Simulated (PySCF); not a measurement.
C4H7FSi, SMILES C=C[SiH](F)C=C. Atoms are numbered in the order given.

```xyz
13

Si    -0.2386     0.0536     0.3822
F      0.5409     1.4132     0.8464
C     -1.0231     0.4559    -1.2540
C     -0.8949     1.6578    -1.8284
C      0.9683    -1.3536     0.2594
C      0.8752    -2.4422     1.0328
H     -1.2409    -0.2780     1.4359
H     -1.6033    -0.3184    -1.7736
H     -1.3486     1.8934    -2.7976
H     -0.3258     2.4601    -1.3464
H      1.7729    -1.3075    -0.4863
H      1.5715    -3.2841     0.9464
H      0.0929    -2.5425     1.7945
```

Geometry: PBE0-D3(BJ)/def2-SVP. The values are those of a single conformer.

Computed with HF/def2-TZVP in PySCF.

Atomic charges (e):

```json
[
 {"atom": "Si1", "Mulliken": "0.89", "meta-Löwdin": "1.22", "IAO": "1.40"},
 {"atom": "F2", "Mulliken": "-0.44", "meta-Löwdin": "-0.57", "IAO": "-0.60"},
 {"atom": "C3", "Mulliken": "-0.38", "meta-Löwdin": "-0.41", "IAO": "-0.49"},
 {"atom": "C4", "Mulliken": "-0.23", "meta-Löwdin": "-0.17", "IAO": "-0.23"},
 {"atom": "C5", "Mulliken": "-0.37", "meta-Löwdin": "-0.40", "IAO": "-0.49"},
 {"atom": "C6", "Mulliken": "-0.21", "meta-Löwdin": "-0.17", "IAO": "-0.23"},
 {"atom": "H7", "Mulliken": "-0.08", "meta-Löwdin": "-0.17", "IAO": "-0.20"},
 {"atom": "H8", "Mulliken": "0.13", "meta-Löwdin": "0.11", "IAO": "0.14"},
 {"atom": "H9", "Mulliken": "0.13", "meta-Löwdin": "0.11", "IAO": "0.14"},
 {"atom": "H10", "Mulliken": "0.16", "meta-Löwdin": "0.12", "IAO": "0.14"},
 {"atom": "H11", "Mulliken": "0.13", "meta-Löwdin": "0.11", "IAO": "0.14"},
 {"atom": "H12", "Mulliken": "0.13", "meta-Löwdin": "0.11", "IAO": "0.14"},
 {"atom": "H13", "Mulliken": "0.14", "meta-Löwdin": "0.11", "IAO": "0.14"}
]
```

Computed Mayer and Wiberg (Löwdin basis) orders of the bonds:
```tsv
bond	Mayer	Wiberg
Si1–F2	0.92	1.55
Si1–C3	0.98	1.08
C3–C4	1.92	2.21
Si1–C5	0.98	1.08
C5–C6	1.92	2.21
Si1–H7	0.98	0.90
C3–H8	0.95	0.85
C4–H9	0.97	0.90
C4–H10	0.96	0.89
C5–H11	0.95	0.85
C6–H12	0.97	0.90
C6–H13	0.96	0.89
```
